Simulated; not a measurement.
C17H28O⁻. Charge -1, multiplicity 4. Geometry PBE-D4/def2-SVP, that of the neutral triplet; atoms count from 1.

```csv
atom,x (Å),y (Å),z (Å)
C1,2.6420,0.9082,0.0461
C2,1.5989,3.1846,0.2847
C3,1.1395,1.3811,1.9758
O4,0.4232,-0.0794,0.1692
C5,-0.6898,2.0926,0.3739
C6,-0.5036,-3.9132,0.8022
C7,-2.3679,-2.1122,0.9181
C8,0.8119,1.6217,-1.5521
C9,-1.5973,0.8641,-1.6410
C10,-0.3971,-2.8526,-1.5438
C11,2.2080,1.9933,1.0502
C12,1.4041,0.4500,-0.7399
C13,0.3599,-3.3547,-0.3633
C14,0.3886,2.7167,-0.5439
C15,-0.0372,0.9040,1.1113
C16,-1.9337,1.6748,-0.4350
C17,-1.2456,-2.8620,1.6392
C18,-0.3765,1.1907,-2.4337
H19,3.4114,1.2981,-0.6536
H20,3.0840,0.0393,0.5768
H21,2.3618,3.6386,-0.3843
H22,1.2844,3.9763,0.9989
H23,1.5564,0.5191,2.5372
H24,0.7850,2.1246,2.7211
H25,-1.9734,-1.4838,0.0955
H26,-0.9952,2.8374,1.1414
H27,0.1691,-4.4876,1.4766
H28,-1.2321,-4.6522,0.3972
H29,-2.9181,-1.4470,1.6169
H30,-3.1070,-2.8158,0.4800
H31,1.6187,2.0174,-2.2074
H32,-2.3501,0.1784,-2.0601
H33,-0.5614,-1.7760,-1.6998
H34,-0.9347,-3.5585,-2.1991
H35,3.0812,2.3322,1.6468
H36,1.6510,-0.3975,-1.4137
H37,1.0010,-2.5446,0.0436
H38,1.0386,-4.1801,-0.6844
H39,-0.0484,3.5787,-1.0955
H40,-0.7934,0.3744,1.7275
H41,-2.6512,1.1316,0.2177
H42,-2.4653,2.6175,-0.7354
H43,-0.5037,-2.1291,2.0277
H44,-1.6661,-3.3711,2.5349
H45,-0.0834,0.3358,-3.0817
H46,-0.5865,2.0362,-3.1428
```

Single mean-field runs in def2-TZVP are fitted with def2-universal-jkfit. The highest occupied level of the charge -1 quartet lies above zero (up to 2.82 eV). By energy differences its removal costs -1.69 eV (vertical, to the charge 0 triplet, at PBE0-D4/def2-TZVP), but a singlet of that charge lies lower, at -5.04 eV. In the quartet geometry the species has come apart into loosely held pieces. At PBE0-D4/def2-TZVP a doublet of charge -1 lies 1.53 eV below the quartet, each at its own geometry.

Q: Estimate the Mulliken populations of the heavy atoms from the PBE0/def2-TZVP orbitals of the program.

A: 
| atom | charge (e) | spin (α − β) |
| --- | --- | --- |
| C1 | 0.00 | -0.23 |
| C2 | 0.08 | -0.30 |
| C3 | 0.01 | -0.23 |
| O4 | -0.33 | 0.02 |
| C5 | 0.12 | -0.14 |
| C6 | -0.15 | 0.02 |
| C7 | -0.26 | -0.10 |
| C8 | 0.12 | -0.14 |
| C9 | -0.34 | 1.04 |
| C10 | -0.38 | 1.11 |
| C11 | 0.10 | -0.01 |
| C12 | 0.03 | 0.02 |
| C13 | -0.05 | -0.16 |
| C14 | 0.06 | -0.04 |
| C15 | 0.07 | 0.00 |
| C16 | 0.04 | -0.24 |
| C17 | -0.10 | -0.05 |
| C18 | 0.02 | -0.23 |
Mulliken values and Mayer orders depend strongly on the basis.

Q: Where does the spin sit?

A: Summed by element: C 0.31, O 0.02, H 2.66, of 3 unpaired in all. Largest on single atoms: C10 1.11, C9 1.04, C2 -0.30.

Q: And the Mayer bond orders between bonded heavy atoms (over 0.3)?

A: C1–C11 1.05 (1.54 Å); C1–C12 1.04 (1.54 Å); C2–C11 1.07 (1.54 Å); C2–C14 1.04 (1.54 Å); C3–C11 1.05 (1.54 Å); C3–C15 1.05 (1.54 Å); O4–C12 0.95 (1.44 Å); O4–C15 0.96 (1.44 Å); C5–C14 1.05 (1.55 Å); C5–C15 1.05 (1.54 Å); C5–C16 1.04 (1.54 Å); C6–C13 0.99 (1.55 Å); C6–C17 1.03 (1.53 Å); C7–C17 1.05 (1.53 Å); C8–C12 1.03 (1.54 Å); C8–C14 1.05 (1.55 Å); C8–C18 1.03 (1.54 Å); C9–C16 1.04 (1.49 Å); C9–C18 1.03 (1.49 Å); C10–C13 1.04 (1.49 Å).
